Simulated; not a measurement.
All-electron atom: the copernicium anion Cn0.5- in [Rn] 5f14 6d8.5 7s2 7p2 (fractional occupations, a model configuration).

Method: scalar-relativistic Kohn-Sham, LDA (Slater exchange, Perdew-Wang correlation), spin-unpolarised, spherical densities, point nucleus; computed with a radial shooting solver on a logarithmic mesh with Libxc functionals.

Energy parts (eV):
total: -1280206.75
kinetic: 1728074.86
electron-nucleus: -3445019.43
Hartree: 454759.57
exchange-correlation: -18021.75

Orbitals (lengths in bohr, moments of r in powers of bohr; r(max) is where P^2 peaks):
orbital  occ.  eigenvalue (eV)   <1/r>       <r>      <r^2>    r(max)
1s          2        -193656.5   192.4  0.009719  0.0001385  0.005193
2s          2        -39440.95   45.19   0.04091   0.002017   0.03403
2p          6        -29377.58   31.37   0.04157   0.002132   0.03186
3s          2        -10558.31   15.99    0.1070    0.01318   0.09881
3p          6        -7880.720   12.27    0.1173    0.01602    0.1080
3d         10        -6306.548   11.04    0.1083    0.01369   0.08952
4s          2        -3011.431   6.959    0.2285    0.05899    0.2193
4p          6        -2147.827   5.577    0.2579    0.07554    0.2469
4d         10        -1549.361   4.987    0.2664    0.08150    0.2497
4f         14        -993.1724   4.627    0.2528    0.07367    0.2102
5s          2        -780.6539   3.292    0.4508     0.2273    0.4369
5p          6        -493.3018   2.661    0.5246     0.3089    0.5034
5d         10        -275.4872   2.270    0.5923     0.3972    0.5539
6s          2        -141.8909   1.492    0.9210     0.9445    0.8668
5f         14         -76.5387   1.829    0.7093     0.5850    0.6131
6p          6         -65.0298   1.136     1.160      1.506     1.059
7s          2         -10.8255  0.5511     2.321      6.090     1.998
6d        8.5         -10.7778  0.7754     1.672      3.239     1.373
7p          2          -0.6032  0.3007     4.277      22.04     3.135

The highest occupied level is 7p at -0.603 eV. The density falls to 0.001 e/bohr^3 at r = 5.09 bohr.

Cost: the run behind this needed 0.24 s (wall time) on one thread (processor not recorded).
